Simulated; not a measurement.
Computed with PBE0-D3(BJ)/def2-SVP // PBE-D3(BJ)/def2-SVP run with an electronic-structure code.

Input:
```yaml
crystal:
  periodic: [false, false, false]
  atoms:
    - { symbol: Si, position_ang: [1.746095, -0.000006, 1.555527] }
    - { symbol: Si, position_ang: [-0.873053, 1.512248, 1.555485] }
    - { symbol: Si, position_ang: [-0.873069, -1.512234, 1.555491] }
    - { symbol: Si, position_ang: [1.746085, -0.000011, -1.555539] }
    - { symbol: Si, position_ang: [-0.873064, 1.512243, -1.555484] }
    - { symbol: Si, position_ang: [-0.87308, -1.512239, -1.555479] }
    - { symbol: O, position_ang: [0.778124, 1.347767, 1.786606] }
    - { symbol: O, position_ang: [0.77811, -1.347769, 1.786611] }
    - { symbol: O, position_ang: [2.342199, -0.000012, -0.000008] }
    - { symbol: O, position_ang: [-1.556171, 0.000011, 1.786502] }
    - { symbol: O, position_ang: [-1.171077, 2.028584, 0.000001] }
    - { symbol: O, position_ang: [-1.171099, -2.028572, 0.000007] }
    - { symbol: O, position_ang: [0.778112, 1.347761, -1.786616] }
    - { symbol: O, position_ang: [0.778097, -1.347775, -1.786611] }
    - { symbol: O, position_ang: [-1.556184, 0.000005, -1.786491] }
    - { symbol: H, position_ang: [2.882642, -0.00001, 2.502185] }
    - { symbol: H, position_ang: [-1.44135, 2.496481, 2.502176] }
    - { symbol: H, position_ang: [-1.441377, -2.496457, 2.502185] }
    - { symbol: H, position_ang: [2.882625, -0.00002, -2.502206] }
    - { symbol: H, position_ang: [-1.441368, 2.496472, -2.502175] }
    - { symbol: H, position_ang: [-1.441394, -2.496465, -2.502167] }
basis:
  gaussian: { orbitals: def2-svp }
hamiltonian:
  xc: pbe0
  dispersion: d3bj
output:
  orbitals: { seedname: orb }
  forces: true
scf:
  lower_state_search: light
magnetization:
  spin_polarized: false
```

Output:

```
Functional definition: PBE0
2436 factors; integrals over basis functions are off by at most 1.1e-3 eV
mean field evaluation 1: about -65716.3994 eV, gradient 1.2e2 eV
mean field evaluation 2: about -65688.0829 eV, gradient 1.7e2 eV
mean field evaluation 4: about -65741.4539 eV, gradient 4.2e0 eV
mean field evaluation 8: about -65741.5643 eV, gradient 2.5e-1 eV
mean field evaluation 16: about -65741.5644 eV, gradient 5.9e-5 eV
mean field -65741.56440477 eV, -2415.9579306426 hartree, gradient 5.9e-5 eV, S^2 0.000000; 0 other end points of the search recorded, 0 dependent functions left out
reference -65741.56444472 eV, -2415.9579321107 hartree; 81, 81 occupied and 183, 183 virtual orbitals, 2436 factors
Total energy: -65742.52193077 eV, -2415.9931190741 hartree
Atom 0 at     1.746095    -0.000006     1.555527 Å, force    -0.066559     0.000000    -0.143917 eV/Å
Atom 1 at    -0.873053     1.512248     1.555485 Å, force     0.033482    -0.057974    -0.143662 eV/Å
Atom 2 at    -0.873069    -1.512234     1.555491 Å, force     0.033482     0.057973    -0.143663 eV/Å
Atom 3 at     1.746085    -0.000011    -1.555539 Å, force    -0.066558     0.000001     0.143917 eV/Å
Atom 4 at    -0.873064     1.512243    -1.555484 Å, force     0.033483    -0.057974     0.143662 eV/Å
Atom 5 at    -0.873080    -1.512239    -1.555479 Å, force     0.033483     0.057974     0.143662 eV/Å
Atom 6 at     0.778124     1.347767     1.786606 Å, force    -0.273105    -0.472919    -0.211843 eV/Å
Atom 7 at     0.778110    -1.347769     1.786611 Å, force    -0.273100     0.472922    -0.211845 eV/Å
Atom 8 at     2.342199    -0.000012    -0.000008 Å, force    -0.489870     0.000003     0.000002 eV/Å
Atom 9 at    -1.556171     0.000011     1.786502 Å, force     0.545973    -0.000003    -0.211930 eV/Å
Atom 10 at    -1.171077     2.028584     0.000001 Å, force     0.244788    -0.424183    -0.000000 eV/Å
Atom 11 at    -1.171099    -2.028572     0.000007 Å, force     0.244793     0.424181    -0.000002 eV/Å
Atom 12 at     0.778112     1.347761    -1.786616 Å, force    -0.273104    -0.472919     0.211846 eV/Å
Atom 13 at     0.778097    -1.347775    -1.786611 Å, force    -0.273099     0.472922     0.211845 eV/Å
Atom 14 at    -1.556184     0.000005    -1.786491 Å, force     0.545974    -0.000003     0.211926 eV/Å
Atom 15 at     2.882642    -0.000010     2.502185 Å, force    -0.173650     0.000001    -0.133939 eV/Å
Atom 16 at    -1.441350     2.496481     2.502176 Å, force     0.086808    -0.150375    -0.133944 eV/Å
Atom 17 at    -1.441377    -2.496457     2.502185 Å, force     0.086809     0.150373    -0.133945 eV/Å
Atom 18 at     2.882625    -0.000020    -2.502206 Å, force    -0.173649     0.000001     0.133940 eV/Å
Atom 19 at    -1.441368     2.496472    -2.502175 Å, force     0.086809    -0.150374     0.133944 eV/Å
Atom 20 at    -1.441394    -2.496465    -2.502167 Å, force     0.086810     0.150374     0.133944 eV/Å
Dipole moment:    -0.000151     0.000000     0.000000 e Å
```

Cost: around 30 core-minutes (rough).
